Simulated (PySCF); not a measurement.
Someone meant to run CASSCF(4,3)/6-31G* in PySCF on CH5N2S (SMILES NC([NH3+])=S), charge +1, singlet, at a GFN2-xTB geometry.

Input for PySCF:
```python
from pyscf import gto, scf, mcscf
import numpy

mol = gto.Mole()
mol.atom = '''
    N     1.144349   -1.060362   -0.251063
    C     0.119105   -0.235394   -0.050813
    N    -1.237695   -0.947136   -0.141833
    S     0.093242    1.340962    0.261319
    H     1.064422   -2.047133   -0.442946
    H     2.075682   -0.672325   -0.208428
    H    -1.955910   -0.223575    0.027200
    H    -1.338686   -1.685851    0.570243
    H    -1.398583   -1.361652   -1.072018
'''
mol.basis = '6-31g*'
mol.charge = 1
mol.spin = 0
mol.verbose = 3
mol.build()

mf = scf.RHF(mol)
mf.kernel()
mc = mcscf.CASSCF(mf, 3, 4)
mc.fix_spin_(ss=0.0)
mc.max_cycle_macro = 1
mc.kernel()
occ = numpy.linalg.eigvalsh(mc.fcisolver.make_rdm1(mc.ci, mc.ncas, mc.nelecas))[::-1]
ss = mc.fcisolver.spin_square(mc.ci, mc.ncas, mc.nelecas)[0]
print('natural occupations', occ.round(4), ' <S^2>', round(ss, 4))
```

What the program printed (banner, timings and long lists left out):

```
converged SCF energy = -546.922332439677
CASSCF energy = -546.941669641401
CASCI E = -546.941669641401  E(CI) = -4.44561457473947  S^2 = 0.0000000
natural occupations [1.9997 1.9223 0.078 ]  <S^2> 0.0
```

**Question.** What went wrong, and how is it mended?

**Answer.** max_cycle_macro is too small. The run stops unconverged after one macro iteration, at -546.94167 Eh. The printed lines give no warning of it: check `mc.converged`, which is False here. Mend: leave the default.
```diff
 mc.fix_spin_(ss=0.0)
-mc.max_cycle_macro = 1
 mc.kernel()
```
The mended run converges to -546.94499 Eh.
